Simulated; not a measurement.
Input:

Input:
```yaml
crystal:
  periodic: [false, false, false]
  atoms:
    - {symbol: Tl, position_ang: [-0.00000000, -0.00000000, -0.45035874]}
    - {symbol: Cl, position_ang: [0.00000000, 0.00000000, 2.14582694]}
basis:
  gaussian:
    orbitals: def2-TZVPP
magnetization: {spin_polarized: true, initial_magnetization: 2}
correlation: {method: ccsd_t, electrons: outside_noble_gas}
```

What final total energy does it print?

-631.22512 Eh (CCSD(T)/def2-TZVPP) for triplet TlCl on an unrestricted reference. This is an excited state; the ground state of TlCl is a closed-shell singlet. The basis has 92 functions.
